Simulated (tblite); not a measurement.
C4H11BS.
Numbering: `[CH3:1][CH2:2][BH:3][CH2:4][S:5][CH3:6]` (hydrogens: H7, H8, H9 on C1; H10, H11 on C2; H12 on B3; H13, H14 on C4; H15, H16, H17 on C6)

Computed with GFN2-xTB (tblite), gas phase: L-BFGS steps from a force-field or distance-geometry start until the largest atomic force falls under 0.01 eV/Å.

Step 62: E = -506.7690 eV
```
atom  x, y, z in Å  |  force x, y, z in eV/Å
C1     -2.9982    0.0633    0.5844   -0.030   0.011   0.001
C2     -1.6086    0.3324    0.0007   -0.013  -0.016   0.049
B3     -0.6418   -0.9020   -0.0493    0.033   0.002  -0.015
C4      0.9113   -0.7137    0.1228    0.040  -0.010   0.017
S5      1.4855    1.0220    0.2517   -0.026   0.031  -0.044
C6      3.2634    0.7177    0.4410    0.016   0.008  -0.005
H7     -3.5788    0.9820    0.6278   -0.042   0.003  -0.024
H8     -2.9102   -0.3268    1.5966   -0.008   0.008  -0.024
H9     -3.5440   -0.6632   -0.0131    0.024  -0.006  -0.008
H10    -1.1562    1.1663    0.5437    0.008   0.002  -0.013
H11    -1.7222    0.6931   -1.0301   -0.012  -0.022   0.055
H12    -1.0365   -1.9944   -0.2076   -0.016   0.006   0.008
H13     1.4754   -1.1732   -0.6927   -0.023   0.013  -0.015
H14     1.2342   -1.2124    1.0420   -0.013  -0.002  -0.004
H15     3.7467    1.6888    0.4258    0.026  -0.008   0.047
H16     3.6217    0.1177   -0.3904    0.012  -0.027  -0.021
H17     3.4515    0.2147    1.3863    0.025   0.009  -0.005
```

Step 63: E = -506.7699 eV
```
atom  x, y, z in Å  |  force x, y, z in eV/Å
C1     -3.0042    0.0615    0.5802   -0.027   0.012   0.002
C2     -1.6118    0.3329    0.0041   -0.011  -0.005   0.039
B3     -0.6407   -0.8980   -0.0402    0.032   0.009   0.005
C4      0.9140   -0.7092    0.1219    0.019  -0.009  -0.011
S5      1.4907    1.0240    0.2666   -0.036   0.032  -0.038
C6      3.2693    0.7157    0.4451   -0.017  -0.001  -0.036
H7     -3.5871    0.9792    0.6209   -0.036  -0.007  -0.031
H8     -2.9212   -0.3282    1.5927   -0.007   0.004  -0.014
H9     -3.5443   -0.6670   -0.0202    0.021   0.001  -0.006
H10    -1.1653    1.1707    0.5455    0.015   0.004   0.000
H11    -1.7214    0.6905   -1.0277   -0.012  -0.020   0.041
H12    -1.0353   -1.9913   -0.1882   -0.015  -0.011   0.002
H13     1.4640   -1.1571   -0.7098   -0.015   0.017  -0.011
H14     1.2510   -1.2220    1.0272   -0.011  -0.009   0.014
H15     3.7550    1.6840    0.4116    0.045   0.019   0.056
H16     3.6150    0.1045   -0.3825    0.027  -0.038  -0.044
H17     3.4654    0.2219    1.3923    0.026   0.004   0.030
```

Step 64: E = -506.7707 eV
```
atom  x, y, z in Å  |  force x, y, z in eV/Å
C1     -3.0100    0.0600    0.5761   -0.013   0.006   0.003
C2     -1.6148    0.3333    0.0081   -0.003   0.007   0.028
B3     -0.6393   -0.8946   -0.0312    0.010   0.005   0.020
C4      0.9167   -0.7054    0.1206   -0.016   0.009  -0.023
S5      1.4948    1.0266    0.2808   -0.020   0.010  -0.029
C6      3.2749    0.7139    0.4481   -0.026  -0.004  -0.028
H7     -3.5957    0.9761    0.6132   -0.032  -0.007  -0.033
H8     -2.9310   -0.3295    1.5884   -0.012   0.001   0.004
H9     -3.5443   -0.6704   -0.0269    0.016   0.000  -0.010
H10    -1.1732    1.1749    0.5472    0.019   0.002   0.016
H11    -1.7210    0.6885   -1.0245   -0.009  -0.019   0.017
H12    -1.0347   -1.9893   -0.1689   -0.005  -0.006  -0.001
H13     1.4527   -1.1413   -0.7262    0.004   0.014  -0.013
H14     1.2651   -1.2315    1.0129   -0.001  -0.011   0.025
H15     3.7639    1.6800    0.3987    0.043   0.014   0.057
H16     3.6090    0.0917   -0.3759    0.033  -0.036  -0.046
H17     3.4800    0.2292    1.3990    0.012   0.016   0.012
```

**Question.** Estimate the geometry and energy of step 65. (The exact step hangs on the optimiser's Hessian estimate; all steps are aligned on step 64, rigid shifts and turns removed.)

**Answer.** E = -506.7713 eV, largest force 0.093 eV/Å
```
atom  x, y, z in Å  |  force x, y, z in eV/Å
C1     -3.0139    0.0584    0.5753   -0.003   0.005  -0.001
C2     -1.6167    0.3345    0.0131   -0.001   0.014   0.013
B3     -0.6377   -0.8906   -0.0248   -0.014   0.009   0.030
C4      0.9188   -0.7029    0.1201   -0.055   0.034  -0.035
S5      1.4991    1.0270    0.2792   -0.012   0.040  -0.012
C6      3.2788    0.7128    0.4495   -0.043  -0.028  -0.036
H7     -3.6035    0.9724    0.6070   -0.020  -0.013  -0.022
H8     -2.9380   -0.3310    1.5877   -0.019   0.008   0.011
H9     -3.5424   -0.6740   -0.0303    0.016  -0.004  -0.008
H10    -1.1782    1.1802    0.5478    0.013   0.001   0.030
H11    -1.7228    0.6847   -1.0209   -0.001  -0.010  -0.001
H12    -1.0350   -1.9840   -0.1619   -0.003  -0.029  -0.001
H13     1.4436   -1.1349   -0.7337    0.037  -0.009  -0.051
H14     1.2755   -1.2324    1.0051    0.007  -0.031   0.061
H15     3.7704    1.6764    0.3968    0.052   0.042   0.050
H16     3.6104    0.0855   -0.3707    0.045  -0.039  -0.072
H17     3.4849    0.2302    1.4004    0.002   0.012   0.044
```

The energy changes by -0.0006 eV. The first-order estimate −F·Δx gives -0.0010 eV and the mean of the old and new forces, exact on a quadratic surface, -0.0006 eV. The step makes an angle of 77° with the force vector and moves no atom by more than 0.013 Å.

The cost below is that of the whole relaxation. On an Arm Neoverse N1 with one thread, no GPU, on a shared host, this took 1.4 s.
